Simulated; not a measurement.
Values are calculated unless marked as measured or tabulated.
All-electron atom: Ba I in [Xe] 6s2. Level of theory: Dirac Kohn-Sham, exchange-only LDA, spin-unpolarised, spherical densities, point nucleus (a radial shooting solver on a logarithmic mesh with Libxc functionals).

Spin-orbit splittings of the eigenvalues, e(l+1/2) - e(l-1/2), with zeta = 2 splitting/(2l+1) and mean radii in bohr:

\begin{tabular}{lrrrrr}
shell & occ. & splitting (eV) & zeta (eV) & <r> j=l-1/2 & <r> j=l+1/2 \\ \hline
2p & 6 & 381.2 & 254.1 & 0.09197 & 0.09796 \\
3p & 6 & 73.63 & 49.09 & 0.2818 & 0.2938 \\
3d & 10 & 15.71 & 6.285 & 0.2646 & 0.2683 \\
4p & 6 & 15.47 & 10.31 & 0.6973 & 0.7250 \\
4d & 10 & 2.623 & 1.049 & 0.7959 & 0.8061 \\
5p & 6 & 2.098 & 1.398 & 1.869 & 1.959 \\
\end{tabular}

Timing: the calculation behind this took 0.13 s (wall time) on one thread of Arm Neoverse V2. The host was shared with other jobs, which can slow a run.
